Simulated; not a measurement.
A set of 12 reactions (redistribution), with CCSD(T)/CBS values in kJ/mol:

| reaction | ΔE |
| --- | --- |
| `O[SiH2][CH2][GeH3]` + `CN([SiH3])[SiH3]` → `[SiH3][N]([SiH3])[GeH3]` + `CC[SiH2]O` | -51.6 |
| `C=C[Se][SiH2]O` + `CCC[SiH2]S` → `C=C[Se]CC` + `O[SiH2]C[SiH2]S` | 48.3 |
| `CC[SiH2]N` + `O=C(O)[SiH2][SeH]` → `CC[SiH2][SeH]` + `N[SiH2]C(=O)O` | -12.3 |
| `F[SiH]([SiH3])Cl` + `C[CH2][InH][OH]` → `O[SiH2][SiH](F)Cl` + `C[CH2][InH2]` | -26.7 |
| `CB(F)C=O` + `C[Se][SiH2]Cl` → `CBC=O` + `C[Se][SiH](F)Cl` | 1.9 |
| `C[O][Cd][Cl]` + `B[SiH2]CS` → `[SH][Cd][Cl]` + `B[SiH2]COC` | -62.7 |
| `[F][Mo]([F])(=[S])([Cl])[Cl]` + `C[O][In]([OH])[OH]` → `C[O][Mo]([F])(=[S])([Cl])[Cl]` + `[OH][In]([OH])[F]` | -49.9 |
| `[OH][Nb]([F])([F])([F])[F]` + `F[SiH2]O[SiH](F)F` → `[F][Nb]([F])([F])([F])[F]` + `O[SiH2]O[SiH](F)F` | 13.9 |
| `C=C[SiH2][SiH3]` + `C[Se][BH][AlH2]` → `C=C[SiH2][AlH2]` + `C[Se]B[SiH3]` | -8.0 |
| `C[Te]B(O)O` + `C[Te]C` → `C[Te][Te]C` + `CB(O)O` | -73.8 |
| `F[SiH2][SiH2]S` + `B[NH][AlH][O]C` → `C[O][AlH][SiH2]S` + `BN[SiH2]F` | -2.2 |
| `[F][Al]([F])[I]` + `N[SiH2][SiH3]` → `[F][Al]([F])[SiH3]` + `N[SiH2]I` | 27.2 |

Isolated molecules relaxed with PBE0-D4/def2-TZVP; ΔE leaves out vibrations. CCSD(T)/CBS is the MP2 limit (def2-TZVPP, def2-QZVPP) plus CCSD(T) − MP2 in def2-TZVPP, frozen cores. This one scheme is used for every species. Functionals use def2-TZVPP. B3LYP here is the variant with VWN-RPA as its local correlation; programs differ in this. Elements past krypton have def2 core potentials. For Cd, Ge, I, In, Mo, Nb, Se, Te outer-core shells are correlated without core-valence functions, which leaves a few kJ/mol of doubt a bond. Scalar relativity is left out up to krypton. One conformer a species, not always the lowest.

Problem. Give the mean, mean absolute and largest difference (level minus CCSD(T)/CBS, kJ/mol) for: PBE-D4, r2SCAN-D4, B3LYP-D4, ωB97X-V, ωB97M-V, B2PLYP, PBE, r2SCAN, CCSD/def2-TZVPP, HF/def2-QZVPP, MP2/def2-QZVPP, SCS-MP2/def2-QZVPP, MP2/CBS(def2), CCSD/CBS(def2). (An estimate is asked.)

Solution. The calculation gave: 
| level | mean | mean absolute | largest |
| --- | --- | --- | --- |
| PBE-D4 | 0.6 | 4.1 | -10.8 |
| r2SCAN-D4 | 0.0 | 2.9 | -8.6 |
| B3LYP-D4 | -1.3 | 2.7 | -7.7 |
| ωB97X-V | -0.3 | 3.1 | -8.9 |
| ωB97M-V | -0.7 | 3.6 | -11.6 |
| B2PLYP | -0.8 | 1.7 | -3.9 |
| PBE | 0.8 | 4.8 | -10.5 |
| r2SCAN | 0.1 | 3.0 | -8.5 |
| CCSD/def2-TZVPP | 0.2 | 3.4 | 9.2 |
| HF/def2-QZVPP | -4.0 | 7.3 | -22.5 |
| MP2/def2-QZVPP | -0.8 | 2.0 | -7.9 |
| SCS-MP2/def2-QZVPP | -0.5 | 2.0 | 4.0 |
| MP2/CBS(def2) | -1.0 | 1.9 | -8.5 |
| CCSD/CBS(def2) | -0.4 | 1.4 | -3.6 |

The largest T1 diagnostic in the set is 0.024, for `C[O][Mo]([F])(=[S])([Cl])[Cl]` (customary mark 0.02).

CCSD(T)/CBS is a level of theory with its own doubt, and the functionals carry their triple-zeta basis error, so these figures describe this set and don't rank the functionals.

Wall-clock times of runs on species here (4 to 15 atoms): PBE-D4/def2-TZVPP single point (48 runs), 1.1 to 6 s each on 2 to 4 threads, plus one NVIDIA H100 GPU for 3 of the runs; B3LYP-D4/def2-TZVPP single point (48 runs), 1.8 to 11 s each on 2 to 4 threads, plus one NVIDIA H100 GPU for 3 of the runs; wB97X-V/def2-TZVPP single point (48 runs), 2.8 to 22 s each on 2 to 4 threads, plus one NVIDIA H100 GPU for 3 of the runs; CCSD(T)/def2-QZVPP single point (2 runs), 10 to 20 s each on one NVIDIA H100 GPU, with 2 threads; PBE0-D4/def2-TZVP relaxation (48 runs), 7.5 s to 2.8 min each on 2 to 4 threads, plus one NVIDIA H100 GPU for 4 of the runs; PBE0-D4/def2-TZVP vibrational analysis (34 runs), 16 s to 5.1 min each on 2 to 4 threads, plus one NVIDIA H100 GPU for one of the runs. They ran on various AMD EPYC, Arm Neoverse and Intel Xeon processors (where recorded). Some hosts and some GPUs were shared with other jobs. The program was a development build.
